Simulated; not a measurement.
Geometry optimisation, RKS PBE/6-31G*.

Input file:

```yaml
crystal:
  periodic: [false, false, false]
  atoms:
    - { symbol: Si, position_ang: [-0.8793, 1.485, -0.8137] }
    - { symbol: B, position_ang: [-0.0263, 0.016, -0.0177] }
    - { symbol: C, position_ang: [0.2933, -0.9463, 1.2106] }
    - { symbol: C, position_ang: [1.0425, -1.2404, -0.0649] }
    - { symbol: H, position_ang: [-1.7737, 1.05, -1.9474] }
    - { symbol: H, position_ang: [-1.7623, 2.2126, 0.1838] }
    - { symbol: H, position_ang: [0.0975, 2.4796, -1.3386] }
    - { symbol: H, position_ang: [-0.4795, -1.5918, 1.5049] }
    - { symbol: H, position_ang: [0.976, -0.4456, 2.0278] }
    - { symbol: H, position_ang: [0.5497, -2.1106, -0.598] }
    - { symbol: H, position_ang: [2.0275, -0.9654, -0.1263] }
basis:
  gaussian: { orbitals: "6-31G*" }
hamiltonian:
  xc: pbe
relax:
  f_tol: 0.02
  max_steps: 50
```

Launched with:

```bash
$ dft run input.yaml --threads 1 --pin off --max-ram 2048MiB --backend cpu --events-out ev --progress --plain --runs-dir out
```

Q: Where does it end, and by what steps?

A: The run converged. After 6 steps the energy has fallen by 0.657 eV; H6 moved furthest, 0.17 Å.

```csv
step,energy less start (eV),largest force component (eV/Å),accepted
0,0.0000,5.024,yes
1,-0.5314,1.725,yes
2,-0.6258,0.557,yes
3,-0.6153,0.472,no
4,-0.6546,0.057,yes
5,-0.6569,0.031,yes
6,-0.6570,0.007,yes
```

```xyz
11
Properties=species:S:1:pos:R:3
Si -0.924 1.535 -0.796
B -0.003 -0.007 0.062
C 0.311 -0.935 1.260
C 0.974 -1.201 -0.099
H -1.762 1.026 -1.939
H -1.819 2.349 0.095
H 0.101 2.467 -1.387
H -0.456 -1.637 1.615
H 0.938 -0.562 2.081
H 0.656 -2.084 -0.671
H 2.051 -1.010 -0.200
```

The run took 25 s on 1 thread of Arm Neoverse V1, on a shared host, peak memory 0.15 GiB.
